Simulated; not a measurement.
All-electron atom: F II in [He] 2s1 2p4 3p1 (not the ground configuration). Method: Dirac Kohn-Sham, BLYP, spin-unpolarised, spherical densities, finite nucleus; open shells fill j = l - 1/2 first; Fermi nuclear charge, rms radius 2.8976 fm; computed with a radial shooting solver on a logarithmic mesh with Libxc functionals.

Normalised radial functions P(r) = r R(r) (large component), r in bohr:

```
   r/bohr * 2s1/2 (the largest magnitude, 1.08, reaches the edge; | marks zero)
  0.01893                             |    *
  0.02426                             |     *
  0.03108                             |       *
  0.03951                             |        *
  0.05063                             |         *
  0.06489                             |           *
  0.08249                             |           *
   0.1057                             |           *
   0.1355                             |          *
   0.1722                             |      *
   0.2207                             | *
   0.2828                         *   |
   0.3595                 *           |
   0.4606         *                   |
   0.5903    *                        |
   0.7504  *                          |
   0.9616    *                        |
    1.232          *                  |
    1.567                 *           |
    2.007                       *     |
    2.572                           * |
     3.27                            *|
    4.191                             *
     5.37                             *
    6.827                             *
    8.748                             *
    11.21                             *
```

2s1/2: eigenvalue -59.355 eV, 1 radial node at r = 0.242 bohr, <r> = 0.925 bohr, 90 % of the charge inside 1.46 bohr.

The run behind this took 0.12 s of wall time on one thread of Intel Xeon Platinum 8259CL. The host was shared, so the time is rough.
